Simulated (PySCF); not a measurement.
## A single-point calculation

ThS2 (singlet). PySCF 2.14.0, RKS CAM-B3LYP, Th Stuttgart RSC 1997 with ECP60, S def2-SVP; non-relativistic Hamiltonian with scalar-relativistic core potentials where named; density fitting; no spin-orbit coupling. Purpose: singlet excitations, Tamm-Dancoff CAM-B3LYP.

```python
mol = gto.M(atom='''
Th     0.06580    -0.77055     0.00000
S     -0.05124     0.60005     1.98285
S     -0.05124     0.60005    -1.98285''',
    basis={'Th': 'Stuttgart RSC 1997', 'S': 'def2-SVP'},
    ecp={'Th': 'Stuttgart RSC 1997'},
    charge=0, spin=0)
mf = dft.RKS(mol, xc='CAMB3LYP')
mf.grids.atom_grid = (50, 194)  # f atoms: unpruned, at least (60, 302)
mf = mf.density_fit()  # fitting sets: Th AutoAux, S def2-universal-JKFIT
mf.conv_tol = 1e-08; mf.max_cycle = 55
mf.kernel(dm0)  # dm0: converged density of the relaxed state
td = mf.TDA(); td.nstates = 8; td.kernel()
```

Run from Python with OMP_NUM_THREADS=2; the lines above give its settings. Where DIIS fails, smearing, a level shift and second-order steps follow.
It took 56 s on 2 threads of Intel(R) Xeon(R) Platinum 8259CL CPU @ 2.50GHz (Skylake/Cascade Lake), on a shared host, from an already converged density.

(1) Where do the frontier levels lie, over both spins?

(2) What are the Mulliken charges and spins?

(3) Which singlet excitations follow (Tamm-Dancoff, 8 states)?

The geometry was relaxed with PBE (Th Stuttgart RSC 1997 with ECP60, S def2-SVP).

Answers

(1) HOMO -7.28 eV, LUMO -2.31 eV. 

(2) 
```tsv
atom	charge (e)	spin (e)
Th1	0.374	0.000
S2	-0.187	0.000
S3	-0.187	0.000
```

(3) 
| state | eV | oscillator strength |
| --- | --- | --- |
| 1 | 1.94 | 0.0016 |
| 2 | 2.61 | 0.0032 |
| 3 | 2.62 | 0.0162 |
| 4 | 2.93 | 0.0000 |
| 5 | 3.01 | 0.0156 |
| 6 | 3.04 | 0.0000 |
| 7 | 3.17 | 0.0014 |
| 8 | 3.42 | 0.0067 |
